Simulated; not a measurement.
Question: Neutral lawrencium, 103 electrons, occupied as [Rn] 5f14 7s2 7p1 (the NIST ground configuration). All-electron calculation, scalar-relativistic Kohn-Sham, B86b exchange with PBE correlation, spin-polarised, spherical densities, point nucleus; open shells are filled with parallel spins first (spin-orbit coupling, left out, can overturn this in heavy ions). Program: a radial shooting solver on a logarithmic mesh with Libxc functionals. Some entries of the table are withheld. Estimate them.

orbital,occ.,eigenvalue (eV),<r> (bohr),<r^2> (bohr^2)
1s up,1,-154364.6,0.01138,0.0001855
1s down,1,-154364.6,0.01138,0.0001855
2s up,1,-30204.57,0.04775,0.002731
2s down,1,-30204.57,0.04775,0.002731
2p up,3,-23830.26,0.04634,0.002641
2p down,3,-23830.25,0.04634,0.002641
3s up,1,-7890.403,0.1238,0.01760
3s down,1,-7890.402,0.1238,0.01760
3p up,3,-6167.636,0.1312,0.02000
3p down,3,-6167.635,0.1312,0.02000
3d up,5,-4949.319,0.1202,0.01686
3d down,5,-4949.318,0.1202,0.01686
4s up,1,-2138.733,0.2653,0.07942
4s down,1,-2138.731,0.2653,0.07942
4p up,3,-1580.029,0.2917,0.09656
4p down,3,-1580.027,0.2917,0.09656
4d up,5,-1115.606,0.3012,0.1042
4d down,5,-1115.604,0.3012,0.1042
4f up,7,-655.1584,0.2897,0.09722
4f down,7,-655.1565,0.2897,0.09722
5s up,1,-502.2653,0.5343,0.3191
5s down,1,-502.2613,0.5343,0.3191
5p up,3,-321.8780,0.6104,0.4182
5p down,3,-321.8750,0.6104,0.4182
5d up,5,-160.5787,0.7020,0.5596
5d down,5,-160.5745,0.7020,0.5596
6s up,1,-73.6466,1.170,1.530
6s down,1,-73.6267,1.170,1.529
6p up,3,-32.3128,1.503,2.552
6p down,3,-32.2879,1.503,2.548
5f up,7,-14.2869,0.9902,1.197
5f down,7,-14.2741,0.9896,1.194
7s up,1,(1),3.352,12.72
7s down,1,(2),3.295,12.29
7p up,1,-2.1206,5.138,(3)
7p down,0,-1.5366,5.107,(4)

Answer: 
(1) 7s up eigenvalue (eV): -6.7331
(2) 7s down eigenvalue (eV): -6.3579
(3) 7p up <r^2> (bohr^2): 30.24
(4) 7p down <r^2> (bohr^2): 29.97

Run time: the run behind this took 0.54 s of wall time on one thread (processor not recorded).
